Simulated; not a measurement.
Results of a calculation; reference values are marked as such.
Task: Orbital eigenvalues (eV) of neutral californium, [Rn] 5f10 7s2, of relativity; Dirac values are averaged over j with weights 2j + 1. Spin-unpolarised spherical Kohn-Sham, LDA (Slater exchange, Perdew-Wang correlation), point nucleus unless stated (finite: rms radius 5.8435 fm), a radial shooting solver on a logarithmic mesh with Libxc functionals. A level marked "c x" has the speed of light scaled by that factor and shares open shells by 2j + 1; other Dirac levels either fill j = l - 1/2 first or share by 2j + 1.

shell  non-rel.
3d      -4301.9
4s      -1342.2
4p      -1199.6
4d      -932.23
4f      -558.84
5s      -290.33
5p      -232.77
5d      -130.82
6s      -38.096
6p      -22.596
5f      -12.290
7s      -3.4220

Give the values at the level "Dirac, low j first".

Result: 
shell  Dirac, low j first  change of magnitude (%)
3d                -4274.2                    -0.64
4s                -1757.6                   +30.94
4p                -1353.2                   +12.80
4d                -921.51                    -1.15
4f                -512.14                    -8.36
5s                -400.20                   +37.84
5p                -269.19                   +15.64
5d                -125.53                    -4.05
6s                -56.110                   +47.29
6p                -25.682                   +13.66
5f                -3.9080                   -68.20
7s                -4.1833                   +22.25

Timing: of two timed runs behind this, the shorter took 0.16 s of wall time and the longer 0.21 s, on one thread (processor not recorded).
